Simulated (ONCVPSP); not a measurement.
## tellurium (Te): ONCV pseudisation with PBE, scalar-relativistic reference atom.

The input file (ONCVPSP 4.0.1):

```
# ATOM AND REFERENCE CONFIGURATION
# atsym  z   nc   nv     iexc    psfile
  Te 52.00    8    3        4      upf
#
#   n    l    f
    1    0    2.00
    2    0    2.00
    2    1    6.00
    3    0    2.00
    3    1    6.00
    3    2   10.00
    4    0    2.00
    4    1    6.00
    4    2   10.00
    5    0    2.00
    5    1    4.00
#
# PSEUDOPOTENTIAL AND OPTIMIZATION
# lmax
    3
#
#   l,   rc,      ep,       ncon, nbas, qcut
    0    1.70    0.00    4    8    3.00
    1    1.05    0.00    3    6    7.40
    2    1.50    0.00    3    8   11.80
    3    1.45    0.45    4    9    7.70
#
# LOCAL POTENTIAL
# lloc, lpopt,  rc(5),   dvloc0
    4    4    0.90    0.00
#
# VANDERBILT-KLEINMAN-BYLANDER PROJECTORs
# l, nproj, debl
    0    2    1.50
    1    2    3.70
    2    1    2.10
    3    2    1.10
#
# MODEL CORE CHARGE
# icmod, fcfact, rcfact
    1    0.30    0.00
#
# LOG DERIVATIVE ANALYSIS
# epsh1, epsh2, depsh
   -3.00    5.00    0.02
#
# OUTPUT GRID
# rlmax, drl
    6.00    0.01
#
# TEST CONFIGURATIONS
# ncnf
    4
# nvcnf
#   n    l    f
    3
    4    2   10.00
    5    0    2.00
    5    1    3.00
#
    3
    4    2   10.00
    5    0    2.00
    5    1    2.00
#
    3
    4    2   10.00
    5    0    2.00
    5    1    1.00
#
    3
    4    2   10.00
    5    0    0.00
    5    1    6.00
#
```

Command:

```bash
oncvpsp.x < Te.dat > Te.out
```

Resulting log (shortened: citation, most of the input echo, consistency checks and plot data are left out):

```
[... start of the log left out ...]
    Energy error per electron        Cutoff
         Ha          eV             Ha
         0.01000     0.27211        5.47
         0.00100     0.02721       25.99
         0.00010     0.00272       53.17
         0.00001     0.00027       61.40

Calculating optimized projector #   2

 for l=   0

    Fraction of norm inside rc  0.168447
    Optimizing pswf for qcut=   3.00 a_B^-1,  ecut=   4.51 Ha
    Residual kinetic energy error=  5.77D-02 Ha

    Energy error per electron        Cutoff
         Ha          eV             Ha
         0.01000     0.27211       11.34
         0.00100     0.02721       67.65
         0.00010     0.00272       82.87
         0.00001     0.00027      107.29

   Wellstate for l =  1  n =  7
     eigenvalue =   3.4812
     asymptotic potential =   3.9812
     half-point radius =  3.1468

Calculating optimized projector #   1

 for l=   1

    Fraction of norm inside rc  0.036229
    Optimizing pswf for qcut=   7.39 a_B^-1,  ecut=  27.29 Ha
    Residual kinetic energy error=  1.36D-04 Ha
 ERROR pspot:  first pseudo wave function has node,          program will stop
 ERROR pspot: try changing psp parameters for this l
```

The run stopped because the optimised pseudo-wave of the first projector has a node, so the radial equation cannot be inverted for a potential.

The run took about 0.62 s on one core of a shared server CPU.
